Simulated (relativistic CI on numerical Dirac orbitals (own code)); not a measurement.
**Energy levels of Mt¹⁰⁺**

Calculated at this level of theory: Dirac-Coulomb-Breit CI, orbitals from a KLI potential per configuration, QED by a radiative potential, unscaled Slater integrals (own radial code, finite nucleus).

CI space (outside the closed core [Xe] 4f14 5d10): 5f13.6s2.6p6, 5f14.6s2.6p5, 5f13.6s2.6p5.6d, 5f14.6s.6p6, 5f13.6s2.6p5.6f, 5f12.6s2.6p6.6d, 5f13.6s.6p6.6d, 5f13.6s2.6p5.7s, 5f12.6s2.6p6.5g, 5f12.6s2.6p6.7s. Double excitations out of closed p, d and f shells are left out; levels of such configurations are missing from the list, as are those of other unlisted configurations, and high levels can miss mixing partners.

The lowest level is 5f14.6s2.6p5 2P°_3/2, with 100 % of that term; Hund's rules for 5f14.6s2.6p5 give 2P° with J = 3/2, in agreement.

```tsv
No.	Configuration	Term	J	E (cm⁻¹)	%	jj configuration (%)
1	5f14.6s2.6p5	2P°	3/2	0	100	6p3/2^3 (100)
2	5f13.6s2.6p6	2F°	7/2	106286	100	5f7/2^7 (100)
3	5f13.6s2.6p6	2F°	5/2	145562	100	5f5/2^5 5f7/2^8 (100)
4	5f14.6s2.6p5	2P°	1/2	317184	100	6p1/2 6p3/2^4 (100)
5	5f13.6s2.6p5.6d	4D	7/2	453103	60	5f7/2^7 6p3/2^3 6d3/2 (96)
6	5f13.6s2.6p5.6d	2G	7/2	463321	33	5f7/2^7 6p3/2^3 6d3/2 (91)
7	5f13.6s2.6p5.6d	4P	5/2	463808	44	5f7/2^7 6p3/2^3 6d3/2 (92)
8	5f13.6s2.6p5.6d	4G	9/2	465099	38	5f7/2^7 6p3/2^3 6d3/2 (91)
9	5f13.6s2.6p5.6d	2P	3/2	467890	41	5f7/2^7 6p3/2^3 6d3/2 (97)
10	5f13.6s2.6p5.6d	2F	5/2	470511	29	5f7/2^7 6p3/2^3 6d3/2 (92)
11	5f13.6s2.6p5.6d	2H	11/2	472071	35	5f7/2^7 6p3/2^3 6d3/2 (96)
12	5f13.6s2.6p5.6d	4D	7/2	473038	32	5f7/2^7 6p3/2^3 6d3/2 (93)
13	5f13.6s2.6p5.6d	2I	13/2	474023	49	5f7/2^7 6p3/2^3 6d3/2 (98)
14	5f13.6s2.6p5.6d	2H	9/2	476889	28	5f7/2^7 6p3/2^3 6d3/2 (94)
15	5f13.6s2.6p5.6d	4F	9/2	479512	50	5f7/2^7 6p3/2^3 6d3/2 (94)
16	5f13.6s2.6p5.6d	2S	1/2	481640	40	5f7/2^7 6p3/2^3 6d3/2 (94)
17	5f13.6s2.6p5.6d	4G	11/2	484740	41	5f7/2^7 6p3/2^3 6d3/2 (95)
18	5f13.6s2.6p5.6d	2G	7/2	490074	46	5f7/2^7 6p3/2^3 6d3/2 (90)
19	5f13.6s2.6p5.6d	4I	15/2	494570	100	5f7/2^7 6p3/2^3 6d5/2 (100)
20	5f13.6s2.6p5.6d	2D	3/2	494904	39	5f7/2^7 6p3/2^3 6d3/2 (78)
21	5f13.6s2.6p5.6d	4G	5/2	495300	56	5f5/2^5 5f7/2^8 6p3/2^3 6d3/2 (72)
22	5f13.6s2.6p5.6d	2F	5/2	497687	49	5f7/2^7 6p3/2^3 6d3/2 (47)
23	5f13.6s2.6p5.6d	2H	11/2	499832	57	5f7/2^7 6p3/2^3 6d5/2 (94)
24	5f13.6s2.6p5.6d	4H	13/2	499839	83	5f7/2^7 6p3/2^3 6d5/2 (96)
25	5f13.6s2.6p5.6d	4D	3/2	500261	32	5f7/2^7 6p3/2^3 6d5/2 (45)
26	5f13.6s2.6p5.6d	2D	5/2	500747	30	5f7/2^7 6p3/2^3 6d5/2 (73)
27	5f13.6s2.6p5.6d	4F	9/2	500820	47	5f7/2^7 6p3/2^3 6d5/2 (89)
28	5f13.6s2.6p5.6d	4G	11/2	501544	63	5f7/2^7 6p3/2^3 6d5/2 (97)
29	5f13.6s2.6p5.6d	2D	3/2	502239	45	5f7/2^7 6p3/2^3 6d5/2 (68)
30	5f13.6s2.6p5.6d	2F	7/2	502266	36	5f7/2^7 6p3/2^3 6d5/2 (93)
```

Energies count from the lowest computed level; ° marks odd parity. Filled j subshells are mostly left out of the jj labels.

The mean weight of the leading LS term, summed over parents, in these 30 levels is 53 %, and that of the leading jj configuration (from the same eigenvectors) 89 %, so jj coupling describes them better and the LS labels are nominal.

At this charge transitions that keep the count of f electrons are usually good to a few per cent. Levels and lines within the n = 5 or 6 shells can be off by up to 10 % or somewhat more, and those that change n by about 2 %, since core polarisation is missing. Levels that differ in their count of f electrons can be misplaced by several ten thousand cm⁻¹, since the correlation energy of f electrons is missing or only estimated; rates across such gaps can be off by orders of magnitude. The computed lowest level isn't the tabulated ground level, which NIST ASD gives as 5f13 2F°7/2; for such ions that label comes from theory and may be the wrong one.

LS names give the leading component of a level, which can be under half, so a name can repeat, a term be missing and a line seem to break the LS rules.

The run behind this needed 0.98 s (wall time) on one thread of Intel Xeon 6975P-C (Granite Rapids). The host was shared, so the time is rough.
